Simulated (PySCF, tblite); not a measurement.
Isomers of C7H10Cl (doublet state), one GFN2-xTB conformer each. Single-point energies are computed at B3LYP/pcH-1 (PySCF, gas phase, no added dispersion term), electronic only. GFN2-xTB treats the open shell by occupation alone, and not every SCF solution was tested for stability.

Problem. Rank them by B3LYP/pcH-1 energy, lowest first (kcal/mol).
A. `[Cl:1][CH2:2][CH2:3][C:4]12[CH2:5][C:6]([CH2:7]1)[CH2:8]2` (doublet state) with Cl1–C2–C3–C4 -179°, C2–C3–C4–C5 -177°
B. `[H]/[C:1]=[CH:2]\[C:3]1([CH2:4][Cl:5])[CH2:6][CH2:7][CH2:8]1` (doublet state) with C1–C2–C3–C4 -104°, C2–C3–C4–Cl5 -63°, C2–C3–C6–C7 -131°, C3–C6–C7–C8 11°, C6–C7–C8–C3 -11°, C2–C3–C8–C7 129°
C. `CC(C#C[CH]Cl)(C)C` [radical]
D. `[CH2:1][C:2]([CH3:3])([CH3:4])[C:5]#[C:6][CH2:7][Cl:8]` (doublet state) with H–C1–C2–C3 34° and -159°

Solution. C (0.0), D (19.0), B (25.1), A (38.6).

As drawn, the highest has a four-membered ring, which the lowest lacks. GFN2-xTB itself gives, in the same order: 0.0, 23.8, 20.5, 25.1. Both levels put the same isomer lowest; measured from each level's own lowest isomer, the values differ by up to 13.5 kcal/mol (ClCCC12C[C](C1)C2: 25.1 against 38.6).

Problem. What happens when harmonic zero-point energies from GFN2-xTB frequencies are added?

Solution. 
```json
{"SMILES": "CC(C)(C)C#C[CH]Cl", "ZPE (kcal/mol)": "90.6", "electronic (kcal/mol)": "0.0", "with ZPE (kcal/mol)": "0.0"}
{"SMILES": "[CH2]C(C)(C)C#CCCl", "ZPE (kcal/mol)": "89.3", "electronic (kcal/mol)": "19.0", "with ZPE (kcal/mol)": "17.7"}
{"SMILES": "[H]/[C]=C\\C1(CCl)CCC1", "ZPE (kcal/mol)": "91.7", "electronic (kcal/mol)": "25.1", "with ZPE (kcal/mol)": "26.2"}
{"SMILES": "ClCCC12C[C](C1)C2", "ZPE (kcal/mol)": "93.6", "electronic (kcal/mol)": "38.6", "with ZPE (kcal/mol)": "41.6"}
```

The zero-point energies span 4.3 kcal/mol. The order is unchanged.

Wall times with 18 atoms in the input: PySCF (4 runs), 1.7 to 2.1 min each. They ran on one thread of various Arm Neoverse and Intel Xeon processors. Each time covers all that its run computed. The hosts were shared with other jobs, which can slow a run.
